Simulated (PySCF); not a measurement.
Molfile (atoms numbered from 1):
```
C6H11NSi
     RDKit          3D

 19 18  0  0  0  0  0  0  0  0999 V2000
    2.5156   -0.4150    1.2843 C   0  0  0  0  0  0  0  0  0  0  0  0
    2.2863    0.4830    0.3463 C   0  0  0  0  0  0  0  0  0  0  0  0
    1.3688    0.2652   -0.8198 C   0  0  0  0  0  0  0  0  0  0  0  0
    0.4542    1.3756   -0.8984 N   0  0  0  0  0  0  0  0  0  0  0  0
   -0.7792    1.2186   -0.7126 C   0  0  0  0  0  0  0  0  0  0  0  0
   -1.5203   -0.0124   -0.3854 C   0  0  0  0  0  0  0  0  0  0  0  0
   -1.8882   -0.8834   -1.3161 C   0  0  0  0  0  0  0  0  0  0  0  0
   -1.8771   -0.2285    1.4618 Si  0  0  0  0  0  4  0  0  0  0  0  0
    3.1827   -0.2205    2.1070 H   0  0  0  0  0  0  0  0  0  0  0  0
    2.0548   -1.3899    1.2631 H   0  0  0  0  0  0  0  0  0  0  0  0
    2.7461    1.4606    0.3795 H   0  0  0  0  0  0  0  0  0  0  0  0
    1.9625    0.2892   -1.7421 H   0  0  0  0  0  0  0  0  0  0  0  0
    0.8703   -0.7116   -0.7392 H   0  0  0  0  0  0  0  0  0  0  0  0
   -1.3829    2.1231   -0.7581 H   0  0  0  0  0  0  0  0  0  0  0  0
   -2.4372   -1.7787   -1.0723 H   0  0  0  0  0  0  0  0  0  0  0  0
   -1.6684   -0.7341   -2.3636 H   0  0  0  0  0  0  0  0  0  0  0  0
   -2.5880   -1.4950    1.6395 H   0  0  0  0  0  0  0  0  0  0  0  0
   -0.6072   -0.2336    2.1891 H   0  0  0  0  0  0  0  0  0  0  0  0
   -2.7026    0.8967    1.9061 H   0  0  0  0  0  0  0  0  0  0  0  0
  1  2  2  0
  2  3  1  0
  3  4  1  0
  4  5  2  0
  5  6  1  0
  6  7  2  0
  6  8  1  0
  1  9  1  0
  1 10  1  0
  2 11  1  0
  3 12  1  0
  3 13  1  0
  5 14  1  0
  7 15  1  0
  7 16  1  0
  8 17  1  0
  8 18  1  0
  8 19  1  0
M  END
```

[PySCF 2.14: GFN2-xTB structure; NMR shieldings at PBE0/pcSseg-1/GIAO; in vacuum; one conformer; equivalent nuclei averaged; non-relativistic]

List the cross peaks expected in HSQC, COSY and HMBC spectra.

## Answers



HSQC (one-bond C–H):
| δH | δC |
| --- | --- |
| 8.35 (H14) | 169.3 (C5) |
| 6.58 (H11) | 146.9 (C2) |
| 6.17 (H15) | 137.9 (C7) |
| 5.96 (H16) | 137.9 (C7) |
| 5.32 (H10) | 121.3 (C1) |
| 5.27 (H9) | 121.3 (C1) |
| 4.57 (H12/H13) | 62.1 (C3) |

COSY cross peaks (H two or three bonds apart, from the bond graph; peaks can be absent where the dihedral angle is near 90°):
| δH | δH |
| --- | --- |
| 6.58 (H11) | 5.32 (H10) |
| 6.58 (H11) | 5.27 (H9) |
| 6.58 (H11) | 4.57 (H12/H13) |
| 6.17 (H15) | 5.96 (H16) |
| 5.32 (H10) | 5.27 (H9) |

HMBC (two and three bonds, from the bond graph):
| δH | δC |
| --- | --- |
| 8.35 (H14) | 153.3 (C6), 137.9 (C7), 62.1 (C3) |
| 6.58 (H11) | 121.3 (C1), 62.1 (C3) |
| 6.17 (H15) | 169.3 (C5), 153.3 (C6) |
| 5.96 (H16) | 169.3 (C5), 153.3 (C6) |
| 5.32 (H10) | 146.9 (C2), 62.1 (C3) |
| 5.27 (H9) | 146.9 (C2), 62.1 (C3) |
| 4.57 (H12/H13) | 169.3 (C5), 146.9 (C2), 121.3 (C1) |
| 4.18 (H17/H18/H19) | 169.3 (C5), 153.3 (C6), 137.9 (C7) |

Scale: ¹H (σref 31.72), ¹³C (σref 186.93) vs TMS (reference shieldings calculated alike).

Short H···H contacts in this conformer between protons four or more bonds apart (candidates for NOE cross peaks, intensity ∝ r⁻⁶): H10···H13 2.42 Å, H15···H17 2.73 Å.

Shifts are as computed. Against solution values, carbons near 30 ppm lie about +3 ppm off and those near 130 ppm about +5 ppm. Of 1211 compounds with measured shifts, 218 miss one by over three times the rms of a fit or turn the order of signals round; such compounds aren't used in these exercises.

Run time: the PBE0/pcSseg-1 NMR shielding run behind this (19 atoms in its input) needed 84 s of wall time on one thread of Intel Xeon at 2.5 GHz, with a peak memory of 0.88 GiB. The host was shared with other jobs, which can slow a run.
